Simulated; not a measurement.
Trial structure: BiCl3, start shape: trigonal planar; pre-relaxed with PBE0-D3(BJ)/def2-TZVP with def2 ECPs. The geometry shown is the pre-relaxed one.

```xyz
4

Bi    -0.0001     0.0000     0.0000
Cl     2.5080     0.0000     0.0000
Cl    -1.2540     2.1721     0.0000
Cl    -1.2540    -2.1721     0.0000
```
Charge 0, spin multiplicity 1.

Q: Describe the outcome of relaxing it with frozen-core MP2/def2-TZVP with def2 ECPs, restricted.

A: After 4 energy evaluations the energy has fallen by 0.44 kJ/mol and the intended bonds are there, in a shape that is trigonal planar. The end point (D3h): first-order saddle, 125i cm⁻¹. The lowest imaginary mode moves mainly Cl2, Cl3, Cl4, Bi1. The symmetry of the start probably held the run here.
Displaced along the imaginary mode, the structure relaxes by a further 124.0 kJ/mol and now the bonds are those of the previous point, in a shape that is pyramidal, angles summing to 293° (now against before: Bi–Cl 2.42 against 2.49 Å; sorted bond angles differing by up to 22°). The end point (C3v): minimum.

Final distances Bi1–Cl2 2.416 Å, Bi1–Cl3 2.416 Å, Bi1–Cl4 2.416 Å; angles at Bi1 98, 98, 98°.

Spin–orbit coupling is left out, which matters for heavy atoms. Bonds are judged by distance (1.2 times the sum of covalent radii, 1.32 for bridging hydrogen, 1.5 where pieces are held stiffly; atoms across a flat four-ring of two O, N, S or halogen bridges, and doubly bridged s-block atoms, are not joined).
